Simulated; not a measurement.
Results of a calculation; reference values are marked as such.
All-electron atom: H in 3d1 (not the ground configuration). Level of theory: scalar-relativistic Kohn-Sham, PBE, spin-polarised, spherical densities, finite nucleus; open shells are filled with parallel spins first; Gaussian nuclear charge, rms radius 0.8783 fm (a radial shooting solver on a logarithmic mesh with Libxc functionals).

Normalised radial functions P(r) = r R(r), r in bohr:

```
   r/bohr * 3d up (the largest magnitude, 0.352, reaches the edge; | marks zero)
  0.06842 *
  0.08357 *
   0.1029 *
   0.1267 *
   0.1547 *
   0.1905 *
   0.2346 *
   0.2865 *
   0.3527 *
   0.4343 *
   0.5304 *
   0.6531 *
   0.8041 *
   0.9821 |*
    1.209 |*
    1.489 | *
    1.818 |   *
    2.239 |     *
    2.756 |         *
    3.367 |              *
    4.145 |                      *
    5.104 |                                *
    6.284 |                                           *
    7.675 |                                                   *
    9.449 |                                                      *
    11.63 |                                              *
    14.21 |                               *
     17.5 |                 *
    21.54 |       *
    26.31 |  *
    32.39 |*
```

3d up: eigenvalue -0.802 eV, 0 radial nodes, <r> = 10.1 bohr, 90 % of the charge inside 14.7 bohr.

The calculation behind this took 0.09 s on one thread (processor not recorded).
